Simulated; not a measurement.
Species: Lr XXXVIII. Configuration: [Kr] 4d10 4f14 5s2 5p4.

All-electron calculation, non-relativistic Kohn-Sham, PBE, spin-polarised, spherical densities, point nucleus; open shells are filled with parallel spins first (spin-orbit coupling, left out, can overturn this in heavy ions); relativity is left out, which matters for an element this heavy. Program: a radial shooting solver on a logarithmic mesh with Libxc functionals.

Energy parts (hartree):
| part | energy |
|---|---|
| total | -32906.2323 |
| kinetic | 32902.0599 |
| electron-nucleus | -74978.9249 |
| Hartree | 9644.0145 |
| exchange-correlation | -473.3819 |

Orbitals (lengths in bohr, moments of r in powers of bohr):
1s up: occ. 1; eigenvalue (hartree) -4713.003; <r^4> 2.078e-07; <r^2> 0.0002874
1s down: occ. 1; eigenvalue (hartree) -4712.973; <r^4> 2.078e-07; <r^2> 0.0002874
2s up: occ. 1; eigenvalue (hartree) -873.3157; <r^4> 0.00003187; <r^2> 0.004373
2s down: occ. 1; eigenvalue (hartree) -873.3011; <r^4> 0.00003187; <r^2> 0.004373
2p up: occ. 3; eigenvalue (hartree) -849.5718; <r^4> 0.00001962; <r^2> 0.003201
2p down: occ. 3; eigenvalue (hartree) -849.5468; <r^4> 0.00001962; <r^2> 0.003201
3s up: occ. 1; eigenvalue (hartree) -260.5802; <r^4> 0.0009813; <r^2> 0.02580
3s down: occ. 1; eigenvalue (hartree) -260.5631; <r^4> 0.0009812; <r^2> 0.02580
3p up: occ. 3; eigenvalue (hartree) -248.7125; <r^4> 0.0008403; <r^2> 0.02339
3p down: occ. 3; eigenvalue (hartree) -248.6909; <r^4> 0.0008402; <r^2> 0.02339
3d up: occ. 5; eigenvalue (hartree) -226.5929; <r^4> 0.0005218; <r^2> 0.01749
3d down: occ. 5; eigenvalue (hartree) -226.5719; <r^4> 0.0005218; <r^2> 0.01749
4s up: occ. 1; eigenvalue (hartree) -100.0967; <r^4> 0.01662; <r^2> 0.1091
4s down: occ. 1; eigenvalue (hartree) -100.0615; <r^4> 0.01659; <r^2> 0.1090
4p up: occ. 3; eigenvalue (hartree) -94.37671; <r^4> 0.01653; <r^2> 0.1078
4p down: occ. 3; eigenvalue (hartree) -94.33895; <r^4> 0.01649; <r^2> 0.1077
4d up: occ. 5; eigenvalue (hartree) -83.68924; <r^4> 0.01578; <r^2> 0.1030
4d down: occ. 5; eigenvalue (hartree) -83.65085; <r^4> 0.01574; <r^2> 0.1028
4f up: occ. 7; eigenvalue (hartree) -68.81122; <r^4> 0.01288; <r^2> 0.08848
4f down: occ. 7; eigenvalue (hartree) -68.77537; <r^4> 0.01282; <r^2> 0.08833
5s up: occ. 1; eigenvalue (hartree) -50.94118; <r^4> 0.1754; <r^2> 0.3620
5s down: occ. 1; eigenvalue (hartree) -50.73065; <r^4> 0.1756; <r^2> 0.3620
5p up: occ. 3; eigenvalue (hartree) -48.31905; <r^4> 0.1869; <r^2> 0.3723
5p down: occ. 1; eigenvalue (hartree) -48.10955; <r^4> 0.1872; <r^2> 0.3724

The highest occupied level is 5p down at -1309.1 eV. Summed over all electrons, <r^2> = 5.740 bohr^2, which gives a Langevin (diamagnetic) susceptibility term of -4.55 x 10^-6 cm^3/mol. The spin density at the nucleus is -3.854 e/bohr^3 (1s -2.579, 2s 0.319, 3s 0.599, 4s -0.570, 5s -1.623).

Timing: the calculation behind this took 0.18 s of wall time on one thread (processor not recorded).
